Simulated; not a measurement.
Values are calculated unless marked as measured or tabulated.
Species: Fm24+. Configuration: [Xe] 4f14 5d8. Level of theory: non-relativistic Kohn-Sham, PBE, spin-polarised, spherical densities, point nucleus; open shells are filled with parallel spins first (spin-orbit coupling, left out, can overturn this in heavy ions); relativity is left out, which matters for an element this heavy (a radial shooting solver on a logarithmic mesh with Libxc functionals).

Radial electron density D(r) = 4 pi r^2 rho(r):

r (bohr),D(r) (e/bohr),spin D(r)
0.000973,7.088,-0.0000215
0.001267,11.33,-0.0000343
0.00165,17.80,-0.0000539
0.002148,27.32,-0.0000826
0.002797,40.70,-0.000123
0.003642,58.32,-0.000175
0.004743,79.52,-0.000236
0.006225,102.4,-0.000289
0.008106,120.8,-0.000274
0.01056,129.9,0.00000686
0.01374,128.0,0.00129
0.0179,122.0,0.00620
0.0233,126.9,0.0229
0.03035,152.0,0.0728
0.03951,182.1,0.197
0.05145,186.8,0.431
0.06753,167.6,0.716
0.08794,169.6,0.741
0.1145,186.6,0.293
0.1491,159.9,0.00635
0.1942,126.8,0.838
0.2528,141.2,1.50
0.3292,118.5,0.337
0.4286,59.48,0.541
0.5582,43.16,3.54
0.7326,31.93,3.91
0.954,9.946,1.42
1.242,1.061,0.173
1.617,0.03122,0.00574
2.106,0.0001823,0.0000363

D(r) has 4 maxima, at r = 0.0114, 0.0467, 0.115, 0.267 bohr, and minima at 0.0191, 0.0761, 0.199 bohr, inside which lie 1.89, 11.44, 31.16 electrons.

Time and hardware: the run behind this took 0.2 s (wall time) on one thread (processor not recorded).
